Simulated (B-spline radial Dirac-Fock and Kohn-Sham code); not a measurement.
## Form factor and incoherent scattering function of Ds⁹⁹⁺

System: darmstadtium as Ds⁹⁹⁺, configuration [Ne] 3s1 (predicted ground configuration).

Method: configuration-average Dirac-Fock orbitals. Computed with a B-spline atomic structure program. f₀ is the Fourier transform of the spherical electron density, S the Waller-Hartree incoherent function, and s = sin θ/λ.

| s (Å⁻¹) | f₀ | S |
| --- | --- | --- |
| 0 | 11.000 | 0.000 |
| 0.05 | 10.999 | 0.001 |
| 0.1 | 10.998 | 0.003 |
| 0.15 | 10.995 | 0.007 |
| 0.2 | 10.991 | 0.013 |
| 0.25 | 10.987 | 0.020 |
| 0.3 | 10.981 | 0.029 |
| 0.35 | 10.974 | 0.040 |
| 0.4 | 10.966 | 0.052 |
| 0.45 | 10.956 | 0.065 |
| 0.5 | 10.946 | 0.080 |
| 0.6 | 10.923 | 0.115 |
| 0.7 | 10.895 | 0.156 |
| 0.8 | 10.864 | 0.202 |
| 0.9 | 10.828 | 0.253 |
| 1 | 10.789 | 0.310 |
| 1.1 | 10.746 | 0.371 |
| 1.2 | 10.699 | 0.436 |
| 1.4 | 10.595 | 0.579 |
| 1.6 | 10.478 | 0.735 |
| 1.8 | 10.349 | 0.902 |
| 2 | 10.209 | 1.077 |
| 2.5 | 9.819 | 1.535 |
| 3 | 9.388 | 2.001 |
| 3.5 | 8.932 | 2.459 |
| 4 | 8.467 | 2.905 |
| 5 | 7.549 | 3.760 |
| 6 | 6.686 | 4.570 |

f₀ starts at the number of electrons, 11. The sum of ⟨r²⟩ over the electrons is 0.02929 bohr².
